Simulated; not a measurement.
The actinium ion Ac2+, configuration [Rn] 7s1.

Method: scalar-relativistic Kohn-Sham, B86b exchange with PBE correlation, spin-polarised, spherical densities, finite nucleus; open shells are filled with parallel spins first (spin-orbit coupling, left out, can overturn this in heavy ions); Fermi nuclear charge, rms radius 5.6697 fm; computed with a radial shooting solver on a logarithmic mesh with Libxc functionals.

Energy parts (Ry):
total: -51384.9905
kinetic: 59584.6257
electron-nucleus: -129256.5637
Hartree: 19178.7017
exchange-correlation: -891.7542

Orbitals (lengths in bohr, moments of r in powers of bohr; <r^-3> diverges for s and p1/2):
[
 {"orbital": "1s up", "occ.": "1", "eigenvalue (Ry)": "-7865.227", "<r^-3>": "-"},
 {"orbital": "1s down", "occ.": "1", "eigenvalue (Ry)": "-7865.226", "<r^-3>": "-"},
 {"orbital": "2s up", "occ.": "1", "eigenvalue (Ry)": "-1453.014", "<r^-3>": "-"},
 {"orbital": "2s down", "occ.": "1", "eigenvalue (Ry)": "-1453.013", "<r^-3>": "-"},
 {"orbital": "2p up", "occ.": "3", "eigenvalue (Ry)": "-1221.090", "<r^-3>": "41310"},
 {"orbital": "2p down", "occ.": "3", "eigenvalue (Ry)": "-1221.090", "<r^-3>": "41310"},
 {"orbital": "3s up", "occ.": "1", "eigenvalue (Ry)": "-363.1492", "<r^-3>": "-"},
 {"orbital": "3s down", "occ.": "1", "eigenvalue (Ry)": "-363.1488", "<r^-3>": "-"},
 {"orbital": "3p up", "occ.": "3", "eigenvalue (Ry)": "-298.1575", "<r^-3>": "9890"},
 {"orbital": "3p down", "occ.": "3", "eigenvalue (Ry)": "-298.1571", "<r^-3>": "9890"},
 {"orbital": "3d up", "occ.": "5", "eigenvalue (Ry)": "-238.6919", "<r^-3>": "1131"},
 {"orbital": "3d down", "occ.": "5", "eigenvalue (Ry)": "-238.6915", "<r^-3>": "1131"},
 {"orbital": "4s up", "occ.": "1", "eigenvalue (Ry)": "-91.02055", "<r^-3>": "-"},
 {"orbital": "4s down", "occ.": "1", "eigenvalue (Ry)": "-91.01992", "<r^-3>": "-"},
 {"orbital": "4p up", "occ.": "3", "eigenvalue (Ry)": "-69.75094", "<r^-3>": "2551"},
 {"orbital": "4p down", "occ.": "3", "eigenvalue (Ry)": "-69.75025", "<r^-3>": "2551"},
 {"orbital": "4d up", "occ.": "5", "eigenvalue (Ry)": "-47.30375", "<r^-3>": "263.8"},
 {"orbital": "4d down", "occ.": "5", "eigenvalue (Ry)": "-47.30296", "<r^-3>": "263.8"},
 {"orbital": "4f up", "occ.": "7", "eigenvalue (Ry)": "-23.15627", "<r^-3>": "57.68"},
 {"orbital": "4f down", "occ.": "7", "eigenvalue (Ry)": "-23.15546", "<r^-3>": "57.68"},
 {"orbital": "5s up", "occ.": "1", "eigenvalue (Ry)": "-20.33535", "<r^-3>": "-"},
 {"orbital": "5s down", "occ.": "1", "eigenvalue (Ry)": "-20.33398", "<r^-3>": "-"},
 {"orbital": "5p up", "occ.": "3", "eigenvalue (Ry)": "-13.91794", "<r^-3>": "570.7"},
 {"orbital": "5p down", "occ.": "3", "eigenvalue (Ry)": "-13.91618", "<r^-3>": "570.8"},
 {"orbital": "5d up", "occ.": "5", "eigenvalue (Ry)": "-6.93292", "<r^-3>": "46.54"},
 {"orbital": "5d down", "occ.": "5", "eigenvalue (Ry)": "-6.92999", "<r^-3>": "46.56"},
 {"orbital": "6s up", "occ.": "1", "eigenvalue (Ry)": "-4.01039", "<r^-3>": "-"},
 {"orbital": "6s down", "occ.": "1", "eigenvalue (Ry)": "-4.00339", "<r^-3>": "-"},
 {"orbital": "6p up", "occ.": "3", "eigenvalue (Ry)": "-2.49345", "<r^-3>": "90.97"},
 {"orbital": "6p down", "occ.": "3", "eigenvalue (Ry)": "-2.47925", "<r^-3>": "92.09"},
 {"orbital": "7s up", "occ.": "1", "eigenvalue (Ry)": "-1.10382", "<r^-3>": "-"},
 {"orbital": "7s down", "occ.": "0", "eigenvalue (Ry)": "-1.03889", "<r^-3>": "-"}
]

The highest occupied level is 7s up at -15.018 eV. The spin density at the nucleus is 170.2 e/bohr^3 (1s 0.5, 2s 0.1, 3s 0.1, 4s 0.0, 5s -0.1, 6s -2.2, 7s 171.7). For comparison, the ionisation energy in NIST's Atomic Spectra Database is 17.44 eV (semi-empirical). In exact Kohn-Sham theory the highest level is minus the ionisation energy, but local and semilocal functionals leave it too shallow, through self-interaction and a potential that decays too fast; potentials with the right tail come closer. The electron density at the nucleus is 5.311e+06 e/bohr^3 (large components only).

Timing: the run behind this took 0.35 s on one thread (processor not recorded).
